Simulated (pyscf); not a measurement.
PySCF, gas phase, ωB97X-D3(BJ)/def2-SVP geometries.

Problem. Estimate by transition-state theory (the high-pressure limit) the rate constant of O=Mo(=O)(F)–F + HO–SiH₃ -> O=Mo(OH)(F)(F)–O–SiH₃ (singlet surface; H–O broken, H–O, Mo–O formed) at 900 K, with ωB97M-D3(BJ)/def2-TZVP energies (ideal gas, 1 atm, RRHO with modes under 100 cm⁻¹ raised to 100, one conformer, R ln 2 for chiral ones without a mode under 150 cm⁻¹; no tunnelling).

Solution. The electronic barrier is 13.9 kcal/mol and the thermal terms add +35.5, so ΔG‡ = 49.3 kcal/mol. With k_BT/h = 1.88e+13 s⁻¹ and RT = 1.788 kcal/mol, and a volume of 1.23e-19 cm³ per molecule at 1 atm, k = 2.4e-18 cm³ molecule⁻¹ s⁻¹. The product is born with the 23 kcal/mol of the reverse barrier and needs collisions to keep. Wigner's tunnelling factor for 1509i cm⁻¹ would be 1.24. A shift of 1 kcal/mol in the barrier changes k by a factor 1.7. On the reactant side the descent ends in an adduct with a Mo–O contact, 14.8 kcal/mol under the separated species and 25.6 kcal/mol under the saddle at ωB97X-D3(BJ)/def2-TZVP. What is counted as formed (Mo–O) is already present as a longer contact in the reactant adduct; forming that adduct is a step of its own. At ωB97X-D3(BJ)/def2-TZVP the barrier from the zero used here is 10.8 kcal/mol. Another saddle between the same species, by other bonds, lies lower (4.9 kcal/mol against 13.9 kcal/mol at ωB97M-D3(BJ)/def2-TZVP). Elements past Kr carry the def2 core potentials, without spin-orbit coupling.
